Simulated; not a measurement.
Reactions of `C=C(F)[SiH2][SeH]`.

Calculated with an electronic-structure code (gas phase, PBE0-D4/def2-TZVP geometries, no zero-point term in ΔE). CBS: MP2 limit from def2 TZ/QZ plus the TZ coupled-cluster correction, frozen cores. This one scheme is used for every species. Elements past krypton have def2 core potentials. For Se, Te outer-core shells are correlated without core-valence functions, which leaves a few kJ/mol of doubt a bond. Scalar relativity is left out up to krypton. Each species was taken in one conformer, which may not be the lowest. Close contacts that the SMILES don't draw, and that count in the energies: Se···B 2.28 Å in `C#CB[SiH2][SeH]`; Al···F 2.08 Å in `C=C(F)[SiH2][O][AlH2]`.

```csv
reaction,MP2/CBS(def2) (kJ/mol),HF/CBS(def2) (kJ/mol),CCSD(T)/CBS(def2) (kJ/mol)
`C=C(F)[SiH2][SeH]` + `C#CBF` → `C#CB[SiH2][SeH]` + `C=C(F)F`,203,257,205
`C=C(F)[SiH2][SeH]` + HCl → `C=C(F)[SiH2]Cl` + H₂Se,-29,-44,-30
`C=C(F)[SiH2][SeH]` + `CO[SiH2]N` → `CO[SiH2][SeH]` + `C=C(F)[SiH2]N`,14,10,13
`C=C(F)[SiH2][SeH]` + `C[Se]P` → `P[Se][SiH2][SeH]` + `C=C(C)F`,-103,-97,-98
`C=C(F)[SiH2][SeH]` + H₂Te → `[SeH][SiH2][TeH]` + `C=CF`,-75,-63,-67
`C=C(F)[SiH2][SeH]` + PH₃ → `P[SiH2][SeH]` + `C=CF`,-27,-22,-26
`C=C(F)[SiH2][SeH]` + H₂Se → `C=C(F)[SeH]` + `[SiH3][SeH]`,42,46,44
`C=C(F)[SiH2][SeH]` → `F[SiH]1CC[Se]1`,-271,-225,-249
`C=C(F)[SiH2][SeH]` + `[OH][AlH2]` → `C=C(F)[SiH2][O][AlH2]` + H₂Se,-64,-83,-71
`C=C(F)[SiH2][SeH]` → `CC1(F)[SiH2][Se]1`,-1,52,13
```

Largest T1 diagnostic: 0.015, for `C#CBF`.

Wall-clock times of runs on species here (2 to 12 atoms): PBE0-D4/def2-TZVP relaxation (24 runs), 0.65 s to 3.4 min each on 2 to 4 threads, plus one NVIDIA H100 GPU for one of the runs; PBE0-D4/def2-TZVP vibrational analysis (17 runs), 1.5 s to 7.7 min each on 2 to 4 threads. They ran on various AMD EPYC, Arm Neoverse and Intel Xeon processors (where recorded). Some hosts and some GPUs were shared, and the program was a development build.
